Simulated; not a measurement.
Values are calculated unless marked as measured or tabulated.
Ionisation of the actinium ion Ac+, [Rn] 7s2, to Ac2+, [Rn] 7s1, under several functionals. Dirac Kohn-Sham, spin-unpolarised, spherical densities, finite nucleus; a radial shooting solver on a logarithmic mesh with Libxc functionals. The NIST Atomic Spectra Database gives 11.75 eV (semi-empirical). Rank these functionals by the error of their Delta-SCF ionisation energy: PW91; AM05; Wu-Cohen GGA; RPBE.

Answer. From best to worst: RPBE 11.789 eV (+0.039); AM05 11.884 eV (+0.134); Wu-Cohen GGA 11.937 eV (+0.187); PW91 11.956 eV (+0.206). Spin polarisation and multiplet splitting are left out, so open shells lie too high by an amount that depends on their filling.

Beside tabulated values, note that spin-unpolarised runs miss the spin-polarisation part of the exchange energy of open shells.

Time and hardware: 8 timed runs behind this needed 0.16 to 0.17 s of wall time each (median 0.17 s), on one thread (processor not recorded).
